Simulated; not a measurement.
Reaction (cleavage of the Si–Si bond): `C=C[SiH2][Si](O)(O)F` + H₂Se → `O[Si](O)(F)[SeH]` + `C=C[SiH3]`

Isolated molecules relaxed with PBE0-D4/def2-TZVP; ΔE leaves out vibrations. CCSD(T)/CBS is the MP2 limit (def2-TZVPP, def2-QZVPP) plus CCSD(T) − MP2 in def2-TZVPP, frozen cores. Functionals use def2-TZVPP. B3LYP here is the variant with VWN-RPA as its local correlation; programs differ in this. For Se outer-core shells are correlated without core-valence functions, which leaves a few kJ/mol of doubt a bond. Scalar relativity is left out up to krypton. Each species was taken in one conformer, which may not be the lowest.

(1) Is it downhill or uphill in electronic energy at CCSD(T)/CBS, and by how much? (An estimate is asked.)

(2) What do these levels give: PBE0-D4, B3LYP, HF/def2-TZVPP, CCSD/def2-TZVPP, CCSD(T)/def2-TZVPP, MP2/CBS(def2)? (Best estimate.)

Largest T1 diagnostic among the species: 0.013.

## Answers

(1) The calculation gave: Downhill: ΔE = -70.3 kJ/mol.

(2) The program gave: PBE0-D4 -61.8, B3LYP -67.0, HF/def2-TZVPP -80.0, CCSD/def2-TZVPP -68.3, CCSD(T)/def2-TZVPP -66.9, MP2/CBS(def2) -79.7 kJ/mol.

From PBE to PBE0 (25 % exact exchange), in def2-TZVPP and without D4, ΔE moves by −5.8 kJ/mol. In def2-TZVPP, CCSD(T) changes the Hartree–Fock value by +13.1 kJ/mol (the triples alone add +1.4 kJ/mol) and MP2 changes it by +3.7 kJ/mol. The D4 term adds +4.4 kJ/mol with B3LYP and +3.2 kJ/mol with PBE0; it sums over pairs of atoms, weighted by their polarisabilities, and B3LYP, whose exchange is more repulsive, gets the larger term.

Wall times of runs on species here (3 to 14 atoms): PBE0-D4/def2-TZVPP single point (4 runs), 0.56 to 5.5 s each on 2 to 4 threads, plus one NVIDIA H100 GPU for one of the runs; PBE0-D4/def2-TZVP vibrational analysis (3 runs), 4.5 s to 2.4 min each on 2 to 4 threads. They ran on AMD EPYC 7R13 or Arm Neoverse V1 (where recorded). Some hosts and some GPUs were shared, and the program was a development build.
